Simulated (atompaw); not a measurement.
**Logarithmic derivatives: Li, PAW (atompaw)**

```json
{"Element": "lithium", "Generator": "atompaw 4.2.0.5", "Type": "PAW", "Functional": "PBE", "Relativity": "scalar-relativistic", "Frozen core": "none", "Valence charge": "3", "Reference configuration": "1s2 2s1 2p0", "Partial waves": "1s (bound): rc 0.60 bohr; 2s (bound): rc 3.00 bohr; 2p (bound, empty): rc 3.00 bohr; 2p channel at 1.25 Ry: rc 3.00 bohr; 3d channel at -0.05 Ry: rc 3.00 bohr", "Local potential": "bessel scheme, radius 2.40 bohr", "Core correction": "none", "Augmentation charge": "sinc compensation charge, radius 2.80 bohr; PAW radius 3.00 bohr; waves and projectors: custom polynom vanderbiltortho"}
```

The phase is arctan(r·u′/u) with u = r·R(r), unwrapped; energies in Ry, scanned from -6 to 5 Ry. A pole is an energy at which the radial function vanishes at the test radius. The pseudo phase is shifted by a multiple of π to meet the all-electron one at the reference energy, and phase errors are pseudo minus all-electron; the curves can meet again beyond the range given. Levels narrower than the energy grid can be missing from the lists of poles.

```json
{"channel": "s", "radius (bohr)": "3.00", "reference energy (Ry)": "-0.21", "poles, all-electron": "-3.82, 1.01", "poles, pseudo": "-3.82, 0.96", "unbroken range about the reference energy with phases within 0.05 rad": "below 1.9", "phase error 1 Ry above the reference energy (rad)": "-0.010"}
{"channel": "p", "radius (bohr)": "3.00", "reference energy (Ry)": "-0.08", "poles, all-electron": "0.94, 4.67", "poles, pseudo": "0.94, 4.92", "unbroken range about the reference energy with phases within 0.05 rad": "below 2.4", "phase error 1 Ry above the reference energy (rad)": "+0.000"}
{"channel": "d", "radius (bohr)": "3.00", "reference energy (Ry)": "-0.05", "poles, all-electron": "2.73", "poles, pseudo": "2.80", "unbroken range about the reference energy with phases within 0.05 rad": "below 4.0", "phase error 1 Ry above the reference energy (rad)": "+0.007"}
```

Phases in the d channel:

| E (Ry) | all-electron | pseudo |
| --- | --- | --- |
| -6.00 | 1.438 | 1.438 |
| -5.76 | 1.436 | 1.436 |
| -5.52 | 1.433 | 1.433 |
| -5.28 | 1.430 | 1.430 |
| -5.04 | 1.427 | 1.427 |
| -4.80 | 1.424 | 1.424 |
| -4.56 | 1.420 | 1.420 |
| -4.32 | 1.416 | 1.416 |
| -4.08 | 1.412 | 1.412 |
| -3.84 | 1.408 | 1.408 |
| -3.60 | 1.403 | 1.403 |
| -3.36 | 1.398 | 1.398 |
| -3.12 | 1.392 | 1.392 |
| -2.88 | 1.386 | 1.386 |
| -2.64 | 1.379 | 1.379 |
| -2.40 | 1.371 | 1.371 |
| -2.16 | 1.362 | 1.362 |
| -1.92 | 1.351 | 1.351 |
| -1.68 | 1.340 | 1.340 |
| -1.44 | 1.326 | 1.326 |
| -1.20 | 1.310 | 1.310 |
| -0.96 | 1.290 | 1.290 |
| -0.72 | 1.265 | 1.265 |
| -0.48 | 1.233 | 1.233 |
| -0.24 | 1.191 | 1.191 |
| 0.00 | 1.132 | 1.132 |
| 0.24 | 1.043 | 1.043 |
| 0.48 | 0.896 | 0.896 |
| 0.72 | 0.621 | 0.623 |
| 0.96 | 0.088 | 0.096 |
| 1.20 | -0.593 | -0.581 |
| 1.44 | -1.023 | -1.013 |
| 1.68 | -1.244 | -1.235 |
| 1.92 | -1.369 | -1.361 |
| 2.16 | -1.450 | -1.442 |
| 2.40 | -1.508 | -1.500 |
| 2.64 | -1.554 | -1.544 |
| 2.88 | -1.594 | -1.582 |
| 3.12 | -1.631 | -1.617 |
| 3.36 | -1.669 | -1.650 |
| 3.60 | -1.710 | -1.684 |
| 3.84 | -1.760 | -1.723 |
| 4.08 | -1.829 | -1.771 |
| 4.32 | -1.935 | -1.835 |
| 4.56 | -2.136 | -1.933 |
| 4.80 | -2.612 | -2.107 |

Timing: the atompaw run behind this took 0.87 s on one thread (processor not recorded).
